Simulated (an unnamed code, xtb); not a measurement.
# Isomers of C4H7ClGe in order of energy

7 gas-phase structures of C4H7ClGe, from a drawn sample of its isomers (lower ones may exist). Each was relaxed with GFN2-xTB; where two conformers were screened, the lower at r2SCAN-D4/def2-SVP is listed:

A. `ClC1=[CH][GeH2][CH2]C1`, a singlet
B. `CC#[C][Ge@H]([CH3])[Cl]`, a singlet
C. `[Cl][GeH]1[CH2]C=C[CH2]1`, a singlet
D. `ClC1=C[CH2][GeH2][CH2]1`, a singlet
E. `C#[C][Ge@H]([Cl])[CH2]C`, a singlet
F. `CC#C[CH2][GeH2][Cl]`, a singlet
G. `[Cl][GeH2][C@]12C[C@H]1C2`, a singlet

Problem. Which do you expect lowest at r2SCAN-D4/def2-SVP, and how would the others follow?

Solution. Calculated order at r2SCAN-D4/def2-SVP: C (0.0), B (23.6), D (30.1), A (31.0), F (33.2), E (34.0), G (40.2) kcal/mol. Less than 1 kcal/mol parts D and A; F and E, so the order within those pairs means little.

Energies above the lowest of each column, in kcal/mol; the last columns are at B3LYP-D3(BJ)/def2-SVP geometries and were run for some of them only (a dash: not run or not comparable):

| structure | GFN2-xTB | HF/STO-3G | r2SCAN-D4/def2-SVP | B3LYP-D3(BJ)/def2-SVP | CCSD(T)/def2-SVP + ΔMP2/def2-TZVPP |
| --- | --- | --- | --- | --- | --- |
| C | 0.0 | 0.0 | 0.0 | 0.0 | 0.0 |
| B | 19.1 | 23.2 | 23.6 | 21.9 | 19.0 |
| D | 27.2 | 33.1 | 30.1 | 31.2 | 31.2 |
| A | 28.8 | 34.5 | 31.0 | – | – |
| F | 18.1 | 39.6 | 33.2 | – | – |
| E | 29.7 | 34.1 | 34.0 | – | – |
| G | 24.7 | 54.3 | 40.2 | – | – |

Every level run on C puts it lowest or level with the lowest. Flexible structures stand in one conformer each, not always the lowest. Frequencies (GFN2-xTB) were run for B, C, D alone. ΔMP2 is the change of the MP2 energy from the smaller to the larger basis.

Over these structures GFN2-xTB departs from r2SCAN-D4/def2-SVP by 5.1 kcal/mol on average once a common shift is removed. The r2SCAN-D4/def2-SVP energy: about 2.4 s on a shared host (unnamed code).

Hardware for the timed runs behind this: 4 threads of Arm Neoverse V1. The machines were shared, and the unnamed code was a development build.
